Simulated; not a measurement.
Coulomb parameter of the 5f shell of the californium ion Cf3+ in the model configuration [Rn] 5f7.5 7s1.5, as a second difference U = [E(n + 0.5) + E(n - 0.5) - 2 E(n)] / (0.5)^2 with all orbitals relaxed. "Bare": the charge of the atom changes with n. "Screened": the 7s shell takes up the change at fixed total charge, which measures U(5f,5f) + U(7s,7s) - 2 U(5f,7s). Calculated with a radial shooting solver on a logarithmic mesh with Libxc functionals: scalar-relativistic Kohn-Sham, LDA (Slater exchange, Perdew-Wang correlation), spin-unpolarised, spherical densities, finite nucleus; Fermi nuclear charge, rms radius 5.84 fm (estimated from 0.836 A^(1/3) + 0.57 fm).

| case | configuration | E - E(n) (eV) |
|---|---|---|
| start | [Rn] 5f7.5 7s1.5 | 0.000 |
| bare +0.5 | [Rn] 5f8 7s1.5 | -19.554 |
| bare -0.5 | [Rn] 5f7 7s1.5 | 23.611 |
| screened +0.5 | [Rn] 5f8 7s1 | -7.318 |
| screened -0.5 | [Rn] 5f7 7s2 | 8.566 |

U(bare) = 16.231 eV, U(screened by 7s) = 4.993 eV, against the Slater integral F0(5f,5f) = 23.093 eV with frozen orbitals.

Time and hardware: 5 timed runs behind this took 0.18 to 0.19 s of wall time each (median 0.19 s), on one thread (processor not recorded).
